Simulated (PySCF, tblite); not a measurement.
Compound: C9H9FN2.
Bonds: F1–C2, C2–C3 (aromatic), C3–C4 (aromatic), C4–C5 (aromatic), C5–C6 (aromatic), C6–C7 (aromatic), C7–N8, N8–C9, C9–C10, C10–C11, C11–N12 (double), C2–C7 (aromatic), N8–N12. Hydrogens: H13 on C3; H14 on C4; H15 on C5; H16 on C6; H17, H18 on C9; H19, H20 on C10; H21 on C11.

Structure optimised with GFN2-xTB, isolated species.

Task: Give the optimised bond lengths and angles.

Result: 
| bond | length (bohr) |
| --- | --- |
| F1–C2 | 2.575 |
| C2–C3 | 2.607 |
| C3–C4 | 2.614 |
| C4–C5 | 2.620 |
| C5–C6 | 2.604 |
| C6–C7 | 2.649 |
| C7–N8 | 2.589 |
| N8–C9 | 2.774 |
| C9–C10 | 2.899 |
| C10–C11 | 2.849 |
| C11=N12 | 2.401 |
| C2–C7 | 2.643 |
| N8–N12 | 2.539 |
| C3–H13 | 2.038 |
| C4–H14 | 2.038 |
| C5–H15 | 2.040 |
| C6–H16 | 2.037 |
| C9–H17, C9–H18 | 2.065 |
| C10–H19, C10–H20 | 2.062 |
| C11–H21 | 2.026 |

Bonds in one row agree within 0.02 bohr and their mean is given. A selection of angles:
| angle | degrees |
| --- | --- |
| F1–C2–C3 | 117.3 |
| F1–C2–C7 | 120.6 |
| C3–C2–C7 | 122.2 |
| C2–C3–C4 | 120.0 |
| C2–C3–H13 | 118.5 |
| C4–C3–H13 | 121.5 |
| C3–C4–C5 | 119.2 |
| C3–C4–H14 | 120.1 |
| C5–C4–H14 | 120.8 |
| C4–C5–C6 | 120.7 |
| C4–C5–H15 | 120.0 |
| C6–C5–H15 | 119.3 |
| C5–C6–C7 | 121.4 |
| C5–C6–H16 | 121.1 |
| C7–C6–H16 | 117.6 |
| C6–C7–N8 | 119.6 |
| C2–C7–C6 | 116.7 |
| C2–C7–N8 | 123.7 |
| C7–N8–C9 | 126.8 |
| C7–N8–N12 | 121.0 |
| C9–N8–N12 | 112.2 |
| N8–C9–C10 | 102.9 |
| N8–C9–H17 | 110.0 |
| C10–C9–H17 | 112.6 |
| H17–C9–H18 | 108.7 |
| C9–C10–C11 | 100.8 |
| C9–C10–H19 | 112.8 |
| C11–C10–H19 | 111.2 |
| H19–C10–H20 | 107.9 |
| C10–C11–N12 | 113.8 |
| C10–C11–H21 | 124.9 |
| N12–C11–H21 | 121.3 |
| N8–N12–C11 | 110.3 |

Torsions: C6–C7–N8–C9 180° (antiperiplanar); C7–N8–C9–C10 180° (antiperiplanar); N8–C9–C10–C11 0° (synperiplanar); C9–C10–C11–N12 0° (synperiplanar); C10–C11–N12–N8 0° (synperiplanar); C7–N8–N12–C11 180° (antiperiplanar).

The C–N distances run from 1.271 Å (C11=N12, drawn double) to 1.468 Å (N8–C9, drawn single), a spread of 0.197 Å. The 8 C–C bonds span 1.378 Å (C5–C6, aromatic) to 1.534 Å (C9–C10, drawn single), a spread of 0.156 Å. The 12 heavy atoms lie in one plane (0.001 Å rms). N8 (nitrogen bonded to 2 C and N) is planar (angles 126.8°, 121.0° and 112.2°, sum 360.0°, 0.00 Å off the plane of its three neighbours). The 6-membered ring C2–C3–C4–C5–C6–C7 has internal angles of 116.7° to 122.2° (sum 720°, against 720° for a flat polygon); it is planar, 0.00 Å rms from its mean plane, widest ring torsion 0°. The 5-membered ring N8–C9–C10–C11–N12 has internal angles of 100.8° to 113.8° (sum 540°, against 540° for a flat polygon); it is planar, 0.00 Å rms from its mean plane, widest ring torsion 0°. Of the pairs four or more bonds apart, F1···C9 is among the closest relative to their van der Waals radii: 2.72 Å, 86 % of the sum of Bondi's values.

Point group: Cs (every atom within 0.08 Å of its image). Its GFN2-xTB frequencies are all real (lowest 48 cm⁻¹). One conformer, not necessarily the lowest.

The numbers are calculated, not measured.

Time and hardware: one of the runs behind this, the PBE0/pcSseg-1 NMR shielding run (21 atoms in its input), took 1.7 min of wall time on one thread (processor not recorded).
